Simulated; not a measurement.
Ionisation ladder of copper, from Cu9+ to Cu21+. Each ion is in the ground configuration listed by NIST, and IE = E(next ion) - E(this ion). All-electron calculation, scalar-relativistic Kohn-Sham, r2SCAN, spin-polarised, spherical densities, finite nucleus; open shells are filled with parallel spins first; meta-GGA in the generalised Kohn-Sham scheme; Fermi nuclear charge, rms radius 3.8823 fm. Program: a radial shooting solver on a logarithmic mesh with Libxc functionals.

species  configuration  E (hartree)  IE, Delta-SCF (eV)  -e(HOMO) (eV)     HOMO  <r> HOMO (bohr)  IE, NIST (eV)       kind  error (eV)
Cu9+          [Ar] 3d2  -1625.13212              231.31         215.13    3d up            0.646          232.2  semi-emp.        -0.9
Cu10+         [Ar] 3d1  -1616.63170              264.54         247.75    3d up            0.626          265.3       exp.        -0.8
Cu11+             [Ar]  -1606.91013              369.40         353.14       3p            0.638            367  semi-emp.        +2.4
Cu12+     [Ne] 3s2 3p5  -1593.33504              402.11         385.80  3p down            0.628          401.0  semi-emp.        +1.1
Cu13+     [Ne] 3s2 3p4  -1578.55774              434.58         418.53  3p down            0.619            436  semi-emp.        -1.4
Cu14+     [Ne] 3s2 3p3  -1562.58719              482.60         464.97    3p up            0.605            483  semi-emp.        -0.5
Cu15+     [Ne] 3s2 3p2  -1544.85210              518.00         500.36    3p up            0.597            519  semi-emp.        -0.7
Cu16+     [Ne] 3s2 3p1  -1525.81597              553.09         535.75    3p up            0.588            553  semi-emp.        +0.3
Cu17+         [Ne] 3s2  -1505.49035              629.60         615.72       3s            0.590            633  semi-emp.        -2.9
Cu18+         [Ne] 3s1  -1482.35314              670.37         656.38    3s up            0.583         670.61  semi-emp.        -0.2
Cu19+             [Ne]  -1457.71744              1701.9         1649.8       2p            0.202           1691  semi-emp.       +11.4
Cu20+     [He] 2s2 2p5  -1395.17272              1806.5         1754.6  2p down            0.199           1800  semi-emp.        +6.5
Cu21+     [He] 2s2 2p4  -1328.78371              1909.1         1858.7  2p down            0.196           1918  semi-emp.        -8.9

Reference values: NIST Atomic Spectra Database (exp. = measured, semi-emp. = semi-empirical, theory = theoretical value adopted there). Errors are taken from the NIST values before rounding. The ionisation energy per charge of the ion left behind rises most, in proportion, at Cu19+ ([Ne]), from 35.283 to 85.096 eV. Against the entries that are not theoretical the mean signed error is 0.0 % and the largest +0.7 %. Open shells are spherical and high-spin; term and fine-structure splittings are not resolved.

Cost: 14 timed runs behind this took 0.05 to 2.4 s of wall time each (median 0.07 s), on one thread (processor not recorded).
